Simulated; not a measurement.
All-electron atom: Ra LXXIV in [Ne] 3s2 3p3.

Calculated with a radial shooting solver on a logarithmic mesh with Libxc functionals: Dirac Kohn-Sham, LB94 model potential, spin-unpolarised, spherical densities, finite nucleus; open shells fill j = l - 1/2 first; Fermi nuclear charge, rms radius 5.7211 fm.

Energy parts (hartree):
kinetic: 23009.4926
electron-nucleus: -42606.7565
Hartree: 1525.0685
(The LB94 potential has no energy functional, so no total or exchange-correlation energy is given.)

Orbitals (lengths in bohr, moments of r in powers of bohr; <r^-3> diverges for s and p1/2):
1s1/2: occ. 2; eigenvalue (hartree) -4073.817
2s1/2: occ. 2; eigenvalue (hartree) -938.8337
2p1/2: occ. 2; eigenvalue (hartree) -916.4419
2p3/2: occ. 4; eigenvalue (hartree) -800.2930; <r^-3> 30980
3s1/2: occ. 2; eigenvalue (hartree) -377.6048
3p1/2: occ. 2; eigenvalue (hartree) -369.4018
3p3/2: occ. 1; eigenvalue (hartree) -338.1006; <r^-3> 9039
3d3/2: occ. 0; eigenvalue (hartree) -327.7204; <r^-3> 1659
3d5/2: occ. 0; eigenvalue (hartree) -320.6798; <r^-3> 1310
4s1/2: occ. 0; eigenvalue (hartree) -201.6693

The highest occupied level is 3p3/2 at -9200.2 eV. The electron density at the nucleus is 4.426e+06 e/bohr^3. The density falls to 0.001 e/bohr^3 at r = 0.46 bohr.

Timing: the run behind this needed 0.1 s of wall time on one thread (processor not recorded).
